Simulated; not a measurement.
Someone proposes this structure and relaxes it. W(O)2F2, multiplicity 3.

```xyz
5

W      0.0915    -0.0125     0.0495
O      1.3180    -0.3877    -1.0000
O      0.5628    -0.0714     1.6067
F     -0.6437     1.6222    -0.4060
F     -1.3286    -1.1505    -0.2503
```
Charge 0, spin multiplicity 3.

Problem. Where does a relaxation with PBE0/def2-TZVP with def2 ECPs, unrestricted take it?

Solution. After 20 energy evaluations the energy has fallen by 35.3 kcal/mol and the intended bonds are there, in a shape that is four-coordinate with largest angles of 136° and 135°. The end point (C1): minimum.

Final distances W1–O2 1.826 Å, W1–O3 1.730 Å, W1–F4 1.869 Å, W1–F5 1.859 Å; angles at W1 91, 99, 99, 104, 135, 136°.

At this level the state lies 84.2 kcal/mol above the end found at multiplicity 1. At the end point <S²> = 2.03. Spin–orbit coupling is left out, which matters for heavy atoms. Bonds are judged by distance (1.2 times the sum of covalent radii, 1.32 for bridging hydrogen, 1.5 where pieces are held stiffly; atoms across a flat four-ring of two O, N, S or halogen bridges, and doubly bridged s-block atoms, are not joined).
